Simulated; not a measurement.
Rf3+, configuration [Hg] 5f14 6p5 7s1 7p1 (not the ground configuration).

Method: Dirac Kohn-Sham, PBE, spin-unpolarised, spherical densities, finite nucleus; open shells are shared between the two j in proportion to 2j + 1; Fermi nuclear charge, rms radius 5.95 fm (estimated from 0.836 A^(1/3) + 0.57 fm); computed with a radial shooting solver on a logarithmic mesh with Libxc functionals.

Energy parts (hartree):
total: -38709.6994
kinetic: 51350.8360
electron-nucleus: -103475.7536
Hartree: 14019.7196
exchange-correlation: -604.5014

Orbitals (lengths in bohr, moments of r in powers of bohr; r(max) is where P^2 peaks; r(90%) holds 90 % of the orbital's charge):
orbital,occ.,eigenvalue (hartree),r(max),<r^2>,<r>,r(90%)
1s1/2,2,-5775.413,0.006357,0.0001814,0.01125,0.0212
2s1/2,2,-1134.104,0.03978,0.002613,0.04625,0.0741
2p1/2,2,-1100.689,0.02712,0.001736,0.03662,0.0632
2p3/2,4,-836.3992,0.03777,0.002888,0.04863,0.0792
3s1/2,2,-298.0112,0.1133,0.01705,0.1214,0.180
3p1/2,2,-282.1529,0.1039,0.01506,0.1130,0.172
3p3/2,4,-219.3456,0.1247,0.02105,0.1344,0.202
3d3/2,4,-194.4677,0.09487,0.01555,0.1151,0.179
3d5/2,6,-182.8002,0.1002,0.01710,0.1211,0.187
4s1/2,2,-82.12609,0.2510,0.07726,0.2612,0.374
4p1/2,2,-74.59852,0.2457,0.07571,0.2575,0.374
4p3/2,4,-57.25209,0.2845,0.1007,0.2977,0.429
4d3/2,4,-45.43466,0.2708,0.09710,0.2903,0.429
4d5/2,6,-42.43302,0.2813,0.1045,0.3016,0.444
4f5/2,6,-26.86487,0.2329,0.09257,0.2826,0.433
4f7/2,8,-26.01204,0.2374,0.09593,0.2879,0.440
5s1/2,2,-20.41783,0.5066,0.3098,0.5261,0.741
5p1/2,2,-17.21773,0.5146,0.3268,0.5392,0.766
5p3/2,4,-12.57296,0.5906,0.4351,0.6224,0.884
5d3/2,4,-7.90037,0.6198,0.5145,0.6731,0.975
5d5/2,6,-7.22209,0.6429,0.5574,0.7007,1.02
6s1/2,2,-4.09704,1.047,1.436,1.135,1.61
6p1/2,1.66667,-3.08417,1.121,1.719,1.239,1.77
6p3/2,3.33333,-2.28708,1.324,2.443,1.477,2.12
5f5/2,6,-1.98246,0.7347,0.9906,0.9125,1.42
5f7/2,8,-1.87057,0.7502,1.049,0.9381,1.46
7s1/2,1,-1.12963,2.413,7.625,2.622,3.70
7p1/2,0.333333,-0.88705,2.751,9.938,2.992,4.23
7p3/2,0.666667,-0.75462,3.193,13.05,3.430,4.83

The highest occupied level is 7p3/2 at -20.534 eV. Summed over all electrons, <r^2> = 59.65 bohr^2, which gives a Langevin (diamagnetic) susceptibility term of -47.2 x 10^-6 cm^3/mol. The electron density at the nucleus is 1.719e+07 e/bohr^3.

The run behind this took 0.28 s of wall time on one thread (processor not recorded).
